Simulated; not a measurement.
Relaxation path of [hexachlorodisiloxane]+ (intended: bonds 6 Cl–Si, 2 O–Si) (every atom displaced at random, sigma 0.10 A; pre-relaxed with GFN2-xTB). Level of theory: PBE0/def2-SVP, unrestricted as run.

```xyz
9

Cl    -0.7412     0.5589    -2.7774
Si    -0.4330     1.2673    -0.9277
Cl     1.0868     2.5729    -0.8651
Cl    -2.1064     2.0213    -0.1222
O      0.0014    -0.0037    -0.0058
Si     0.4332    -1.2678     0.9268
Cl    -0.5905    -2.8555     0.2564
Cl    -0.0622    -0.7937     2.8103
Cl     2.4119    -1.4995     0.7048
```
Charge +1, spin multiplicity 2.

Energy above the end point at the optimiser's evaluations (trial steps that it rejected included):

```
evaluation | kcal/mol
        1 | ############################## 3.64
        2 | ## 0.21
        3 | # 0.09
        4 | # 0.08
        5 | # 0.08
        6 | # 0.18
        7 |  0.05
        8 |  0.04
        9 |  0.03
       10 |  0.02
       11 |  0.02
       12 |  0.01
       13 |  0.02
       14 |  0.01
       15 |  0.00
       16 |  0.00
       17 |  0.00
       18 |  0.00
```

Distances along the way (Å):

| evaluation | Si6–Cl8 | Si2–Cl4 | Si2–Cl3 |
|---|---|---|---|
| 1 | 2.00 | 2.00 | 2.00 |
| 4 | 2.03 | 2.03 | 2.03 |
| 7 | 2.03 | 2.03 | 2.03 |
| 11 | 2.03 | 2.03 | 2.03 |
| 14 | 2.03 | 2.03 | 2.03 |
| 18 | 2.03 | 2.03 | 2.03 |

Outcome: the intended bonds are there; very flat minimum (lowest mode 8 cm⁻¹; its symmetry is not resolved) (D3d). <S²> = 0.75.
